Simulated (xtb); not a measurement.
xtb input:

```bash
xtb mol.xyz --gfn 2 --ohess tight --chrg 1 --uhf 1
```
mol.xyz:
```
2

K     -0.80395793    -0.73243847    -0.74510095
Cl     0.80335473     0.66285997     0.75920149
```

### Question
Predict the final energy.

### Answer
-4.31067 Eh (GFN2-xTB).
